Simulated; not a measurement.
Values are calculated unless marked as measured or tabulated.
Pr I, 59 electrons, occupied as [Xe] 4f3 6s1.5 5d0.5 (fractional occupations, a model configuration).

Code: a radial shooting solver on a logarithmic mesh with Libxc functionals. Model: scalar-relativistic Kohn-Sham, r2SCAN, spin-unpolarised, spherical densities, finite nucleus; meta-GGA in the generalised Kohn-Sham scheme; Fermi nuclear charge, rms radius 4.8919 fm.

Energy parts (eV):
| part | energy |
|---|---|
| total | -251375.43 |
| kinetic | 266970.05 |
| electron-nucleus | -609844.17 |
| Hartree | 97383.72 |
| exchange-correlation | -5885.03 |

Orbitals (lengths in bohr, moments of r in powers of bohr; <r^-3> diverges for s and p1/2):
orbital  occ.  eigenvalue (eV)  <r^-3>      <r^2>
1s          2        -41880.19       -  0.0007899
2s          2        -6756.876       -    0.01253
2p          6        -6042.564    8484    0.01001
3s          2        -1464.924       -    0.08445
3p          6        -1237.397    1720    0.08457
3d         10        -918.2088   234.3    0.07215
4s          2        -294.0945       -     0.4374
4p          6        -219.3457   367.2     0.4942
4d         10        -112.0760   41.29     0.6142
4f          3          -0.3104   4.200      2.339
5s          2         -39.6499       -      2.586
5p          6         -21.7049   48.96      3.558
5d        0.5          -1.5202   1.798      15.08
6s        1.5          -3.2667       -      25.02

The highest occupied level is 4f at -0.310 eV. The density falls to 0.001 e/bohr^3 at r = 5.33 bohr. The electron density at the nucleus is 4.334e+05 e/bohr^3 (large components only). Summed over all electrons, <r^2> = 90.07 bohr^2, which gives a Langevin (diamagnetic) susceptibility term of -71.3 x 10^-6 cm^3/mol.

Time and hardware: the run behind this took 0.18 s on one thread of Intel Xeon Platinum 8559C. The host was shared with other jobs, which can slow a run.
